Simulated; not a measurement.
Input:

Input:
```yaml
crystal:
  periodic: [false, false, false]
  atoms:
    - {symbol: B, position_ang: [-0.46480390, -0.06584578, -0.17366812]}
    - {symbol: H, position_ang: [-1.09967522, -0.46777770, 0.78701597]}
    - {symbol: H, position_ang: [-0.72343273, 1.10779334, -0.40171072]}
    - {symbol: H, position_ang: [-0.70976900, -0.75985131, -1.14718479]}
    - {symbol: O, position_ang: [1.92568340, 0.47661438, 0.73142127]}
    - {symbol: C, position_ang: [1.06862867, -0.25594475, 0.25653431]}
basis:
  gaussian:
    orbitals: def2-TZVP
hamiltonian:
  xc: b3lyp
  dispersion: d3bj
total_charge: -1
magnetization: {spin_polarized: true, initial_magnetization: 1}
relax: {f_tol: 0.002, max_steps: 150}
```

### Question
Predict the final energy.

### Answer
-140.04055 Eh (B3LYP-D3(BJ)/def2-TZVP). The basis has 111 functions.
